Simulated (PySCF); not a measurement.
# Atomic charges by several schemes

C₆H₉ClO₂.
Atom-mapped SMILES: `[CH3:1][CH2:2]/[C:3](=[CH:4]/[C:5](=[O:6])[Cl:7])[O:8][CH3:9]` (hydrogens: H10, H11, H12 on C1; H13, H14 on C2; H15 on C4; H16, H17, H18 on C9)

Geometry (GFN2-xTB, Å), atoms numbered from 1 in this order:
```xyz
18
C6H9ClO2 angstrom
C      2.2487    0.3422   -0.3446
C      1.0401   -0.5724   -0.4887
C     -0.2951    0.0801   -0.2671
C     -0.4287    1.4033    0.0132
C     -1.7052    2.0147    0.2281
O     -2.8059    1.5655    0.2197
Cl    -1.5024    3.7748    0.5653
O     -1.4019   -0.6621   -0.3469
C     -1.3490   -2.0413   -0.6293
H      3.1568   -0.2313   -0.5165
H      2.2146    1.1497   -1.0705
H      2.2974    0.7660    0.6546
H      1.0414   -1.0103   -1.4927
H      1.1343   -1.4010    0.2212
H      0.4366    2.0347    0.0805
H     -2.3873   -2.3683   -0.6387
H     -0.8983   -2.2429   -1.6054
H     -0.8050   -2.5950    0.1414
```

Density: PBE0/pcSseg-1 (PySCF); schemes: Mulliken, IAO, Hirshfeld and ESP-fitted. Geometry: GFN2-xTB, one conformer, isolated molecule.

Question: Atoms with like bonding are taken together and averaged. Do the Mulliken, IAO, Hirshfeld and ESP-fitted schemes agree on where the charge is highest?

Answer: All schemes agree: Mulliken C5 (+0.318); IAO C5 (+0.360); Hirshfeld C5 (+0.150); ESP-fitted C5 (+0.598).

Question: For which atoms does the sign change between the 4 schemes (beyond +0.03 e in one, beyond −0.03 e in another)?

Answer: For none.

Question: Give the atomic charges in each scheme.

Answer: In e; atoms taken as equivalent share a row and are averaged (×n: the atom named and its like, n in all):

| atom | environment | Mulliken | IAO | Hirshfeld | ESP-fitted |
| --- | --- | --- | --- | --- | --- |
| C1 | methyl carbon | -0.259 | -0.417 | -0.107 | -0.376 |
| C2 | allylic carbon | -0.282 | -0.281 | -0.062 | -0.030 |
| C3 | vinylic carbon bearing oxygen | +0.217 | +0.275 | +0.123 | +0.472 |
| C4 | alkene CH carbon | -0.262 | -0.319 | -0.126 | -0.679 |
| C5 | acyl halide carbon | +0.318 | +0.360 | +0.150 | +0.598 |
| O6 | carbonyl oxygen | -0.307 | -0.368 | -0.225 | -0.432 |
| Cl7 | chlorine bonded to C | -0.188 | -0.154 | -0.115 | -0.216 |
| O8 | ether oxygen | -0.432 | -0.279 | -0.070 | -0.138 |
| C9 | methoxy carbon | -0.038 | -0.210 | -0.021 | -0.367 |
| H10/H11/H12 | methyl hydrogen | +0.133 | +0.151 | +0.049 | +0.117 |
| H13/H14 | methylene hydrogen | +0.157 | +0.155 | +0.052 | +0.068 |
| H15 | vinylic hydrogen | +0.144 | +0.171 | +0.036 | +0.208 |
| H16/H17/H18 | methyl hydrogen | +0.125 | +0.153 | +0.056 | +0.157 |

Mean size of the charges over all atoms: ESP-fitted 0.249 e, IAO 0.225 e, Mulliken 0.196 e, Hirshfeld 0.081 e. Each set sums to the total charge, 0, to within 0.001 e. The Mulliken scheme gives each basis function's population to the atom it is centred on and halves the overlap population of two atoms between them.

Some averages cover members that differ in this geometry: H16/H17/H18, ESP-fitted +0.140 to +0.192; H16/H17/H18, Mulliken +0.112 to +0.152; H16/H17/H18, IAO +0.140 to +0.179 e.

Question: How many electrons does the IAO scheme count on O6?

Answer: Z − q = 8 − (-0.368) = 8.368.

Question: Sum the charges by element, for elements with more than one atom.

Answer: 
| element | atoms | Mulliken | IAO | Hirshfeld | ESP-fitted |
| --- | --- | --- | --- | --- | --- |
| C | 6 | -0.306 | -0.591 | -0.043 | -0.382 |
| O | 2 | -0.739 | -0.647 | -0.295 | -0.571 |
| H | 9 | +1.233 | +1.392 | +0.453 | +1.169 |

Time and hardware: the PBE0/pcSseg-1 NMR shielding run behind this (18 atoms in its input) took 2.4 min of wall time on one thread (processor not recorded).
